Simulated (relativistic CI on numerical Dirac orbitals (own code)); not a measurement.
## Electric-dipole transitions in Mt XCVI

Computed by Dirac-Coulomb-Breit CI, KLI orbitals optimised for each configuration, model QED, unscaled Slater integrals (own radial code, finite nucleus).

Configuration list (outside the closed core [Ne]): 3s2.3p2, 3s2.3p.3d, 3s.3p3, 3s2.3d2, 3p4, 3s.3p2.3d, 3p2.3d2, 3s.3p.3d2, 3p3.3d, 3s2.3d.4s, 3s2.3p.4s, 3s2.3d.4p, 3s2.3p.4p, 3s.3p.3d.4s, 3p3.4s, 3s2.3p.4d, 3s.3p.3d.4p, 3s2.3p.4f, 3s.3p2.4s, 3p3.4p, 3p2.3d.4s, 3s.3p2.4p, 3p2.3d.4p, 3s2.4s2, 3s.3p2.4d, 3s2.3p.5s, 3s.3p2.4f, 3s2.4s.4p, 3s2.3p.5p, 3s2.3p.5d, 3s2.4p2, 3s2.3p.5f, 3s2.3p.5g, 3s.3p.4s2, 3s.3p.4s.4p, 3s2.3p.6s. Levels of other configurations are missing.

```tsv
λ vac (nm)	Lower	Upper	A (s⁻¹)	log gf	S velocity/length
0.17094	3s2.3p2 3P_1 [2]	3s2.3p.4d 3P°_2 [277]	4.49e+14	-0.01	0.98
0.17116	3s.3p3 3P°_2 [4]	3s.3p2.4d 3D_3 [298]	5.77e+14	0.25	0.98
0.17144	3s2.3p2 1D_2 [3]	3s2.3p.4d 3F°_3 [275]	6.09e+14	0.27	0.99
0.17773	3s2.3p.3d 3F°_2 [6]	3s2.3p.4f 3G_3 [282]	1.23e+15	0.61	1.00
0.17798	3s.3p2.3d 3D_1 [8]	3s.3p2.4f 3F°_2 [308]	1.16e+15	0.44	0.98
0.17823	3s.3p2.3d 3D_2 [9]	3s.3p2.4f 3F°_3 [309]	1.28e+15	0.63	0.98
0.17999	3s2.3p.3d 3D°_1 [7]	3s2.3p.4f 3F_2 [283]	6.40e+14	0.19	0.99
0.18919	3s2.3p.3d 3P°_2 [10]	3s2.3p.4f 3D_3 [286]	1.19e+15	0.65	0.99
0.18923	3s2.3p.3d 3F°_3 [11]	3s2.3p.4f 3G_4 [287]	1.27e+15	0.79	1.00
0.18930	3s.3p2.3d 3D_3 [12]	3s.3p2.4f 3F°_4 [310]	1.28e+15	0.79	0.99
0.18978	3s.3p2.3d 3D_2 [13]	3s.3p2.4f 3F°_3 [311]	1.23e+15	0.67	0.98
0.41229	3s2.3p2 3P_0 [1]	3s2.3p.3d 3D°_1 [7]	2.44e+14	0.27	1.02
0.41278	3s2.3p2 3P_1 [2]	3s2.3p.3d 3P°_1 [24]	2.15e+14	0.22	1.01
0.41293	3s2.3p.3d 3P°_2 [10]	3s2.3d2 3P_2 [76]	1.60e+14	0.31	1.00
0.41302	3s.3p2.3d 3D_2 [9]	3s.3p.3d2 3D°_2 [58]	2.08e+14	0.42	0.98
0.41374	3s.3p3 1P°_1 [5]	3s.3p2.3d 3D_1 [40]	2.36e+14	0.26	1.01
0.41403	3s2.3p2 1D_2 [3]	3s.3p3 1D°_2 [25]	2.05e+14	0.42	1.01
0.41422	3s2.3p.3d 3F°_3 [11]	3s2.3d2 1G_4 [75]	1.77e+14	0.61	1.01
0.41470	3s.3p2.3d 3D_3 [12]	3s.3p.3d2 3F°_4 [96]	1.84e+14	0.63	0.99
0.41488	3s.3p3 3P°_2 [4]	3s.3p2.3d 3D_2 [38]	1.24e+14	0.20	1.02
0.41541	3s.3p2.3d 3D_2 [13]	3s.3p.3d2 3G°_3 [98]	1.39e+14	0.40	0.99
0.41554	3s2.3p.3d 3F°_3 [11]	3s2.3d2 3F_3 [74]	1.42e+14	0.41	1.01
0.41625	3s.3p2.3d 3D_3 [12]	3s.3p.3d2 3F°_3 [95]	1.29e+14	0.37	0.99
0.41781	3s2.3p2 1D_2 [3]	3s2.3p.3d 3F°_3 [22]	1.04e+14	0.28	1.02
0.41841	3s.3p3 3P°_2 [4]	3s.3p2.3d 1F_3 [34]	7.31e+13	0.13	1.02
0.41937	3s2.3p.3d 3D°_1 [7]	3s2.3d2 3F_2 [42]	2.77e+14	0.56	1.01
0.42166	3s2.3p.3d 3F°_2 [6]	3s.3p2.3d 3F_3 [36]	8.62e+13	0.21	1.01
0.42191	3s.3p2.3d 3D_2 [9]	3p3.3d 3F°_3 [53]	1.26e+14	0.37	1.00
0.42236	3s2.3p.3d 3F°_3 [22]	3s.3p2.3d 3F_3 [133]	1.61e+14	0.48	1.00
0.42712	3s2.3d2 3F_2 [42]	3s.3p.3d2 3G°_3 [162]	2.86e+14	0.74	1.03
```

Terms are leading LS components. Brackets give the number of a level in order of energy, since labels repeat. The list gives strong lines, with weight on those to low levels, among the lowest 400 of 1096 levels, so that lines to higher ones, which can be the strongest, are missing. Levels whose partners in the same complex of configurations lie outside the list can be far off, and so can their lines. Rates are taken at the computed energies, electric ones in the length gauge. A velocity-to-length ratio far from 1 marks an uncertain rate.

At this charge energies of transitions that change n are usually good to better than 1 %, and those within a shell (Δn = 0) to a few per cent.

LS names give the leading component of a level, which can be under half, so a name can repeat, a term be missing and a line seem to break the LS rules.

Cost: the run behind this took 2.8 s of wall time on one thread (processor not recorded).
